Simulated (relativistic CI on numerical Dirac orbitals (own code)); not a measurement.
## Radial parameters of Lr71+

Method of calculation: Dirac-Coulomb-Breit CI, orbitals from a KLI potential per configuration, model QED (radiative potential, 1s self-energy scaled to tabulated hydrogen-like ionisation energies), unscaled Slater integrals (own radial code, finite nucleus).

Slater integrals F^k, G^k are unscaled and averaged over j, outside the closed core [Ar] 3d10; ζ comes from projecting the Hamiltonian with its Breit term on Σ l·s of the shell.

- 4s²4p²: F^2(4p,4p) = 391260, ζ(4p) = 3.1619e+06 cm⁻¹; <r>(4p) = 0.2536, <r^2>(4p) = 0.07338 (bohr units).
- 4s²4p4d: ζ(4p) = 3.1645e+06, F^2(4p,4d) = 387900, G^1(4p,4d) = 472140, G^3(4p,4d) = 303620, ζ(4d) = 363210 cm⁻¹; <r>(4p) = 0.2537, <r^2>(4p) = 0.07341, <r>(4d) = 0.2528, <r^2>(4d) = 0.07332 (bohr units).
- 4s4p³: F^2(4p,4p) = 391270, G^1(4s,4p) = 509320, ζ(4p) = 3.1602e+06 cm⁻¹; <r>(4s) = 0.2411, <r^2>(4s) = 0.06572, <r>(4p) = 0.2536, <r^2>(4p) = 0.07338 (bohr units).

Averages of the first 10 configurations, taken without configuration mixing, which lowers the lowest level and can move excited configurations by several eV; other configurations of the list can lie among them:

```csv
Configuration,Parity,States,Average energy above the lowest level (eV)
4s²4p²,even,15,782.2
4s²4p4d,odd,60,1314.7
4s4p³,odd,40,1360.7
4s²4d²,even,45,1852.4
4p⁴,even,15,1956.9
4s²4p4f,even,84,1662.2
4s4p²4d,even,300,1885.6
4s²4f²,even,91,2544.5
4s4p²4f,odd,420,2233.2
4p²4d²,even,675,2996.7
```

Cost: the calculation behind this needed 1.5 s of wall time on one thread (processor not recorded).
